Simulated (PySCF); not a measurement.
def2 core potentials replace the inner electrons of Sn. The geometry has C3 symmetry (within 0.05 Å) and had no frequency check at the DFT level, so a distortion to lower symmetry isn't ruled out.

Excitations are Tamm–Dancoff values on a coarser integration grid. The basis has no diffuse functions, so Rydberg states are missing or too high.

Cartesian coordinates (Å):
```xyz
34

Sn     1.9126    -0.0135     0.1449
Sn    -0.9445     1.6631     0.1475
Sn    -0.9679    -1.6496     0.1470
O     -0.0006     0.0001    -0.5963
O      0.8848     1.5058     1.2709
H      1.2962     2.2064     1.7899
O      2.2062     1.5305    -1.3526
O      0.2566     2.6739    -1.3512
C      1.4150     2.4157    -1.7620
H      1.7931     3.0615    -2.5792
O     -1.7453     0.0122     1.2727
H     -2.5565     0.0176     1.7935
O     -2.4301     1.1468    -1.3488
O     -2.4456    -1.1134    -1.3496
C     -2.8016     0.0193    -1.7588
H     -3.5509     0.0246    -2.5751
O      0.8634    -1.5187     1.2705
H      1.2657    -2.2258     1.7877
O      0.2203    -2.6766    -1.3517
O      2.1853    -1.5599    -1.3535
C      1.3819    -2.4340    -1.7630
H      1.7512    -3.0850    -2.5802
C      3.8751    -0.0284     0.9152
H      4.3432    -0.9837     0.6456
H      3.8428     0.0915     2.0056
H      4.4255     0.8002     0.4518
C     -1.9117     3.3695     0.9207
H     -2.0117     3.2735     2.0093
H     -2.8993     3.4405     0.4472
H     -1.3112     4.2515     0.6645
C     -1.9609    -3.3412     0.9198
H     -1.5260    -4.2318     0.4486
H     -3.0245    -3.2644     0.6608
H     -1.8305    -3.3781     2.0088
```
Charge +1, spin multiplicity 1.

Problem. What is the computed LUMO, HOMO–LUMO gap and T1 excitation (TDA) (PySCF with ωB97X-D3(BJ)/def2-SVP // PBE0-D3(BJ)/def2-SVP)?

Solution. 
The LUMO is -2.03 eV and the HOMO–LUMO gap comes out as 11.90 eV. The T1 excitation (TDA) is 6.26 eV.
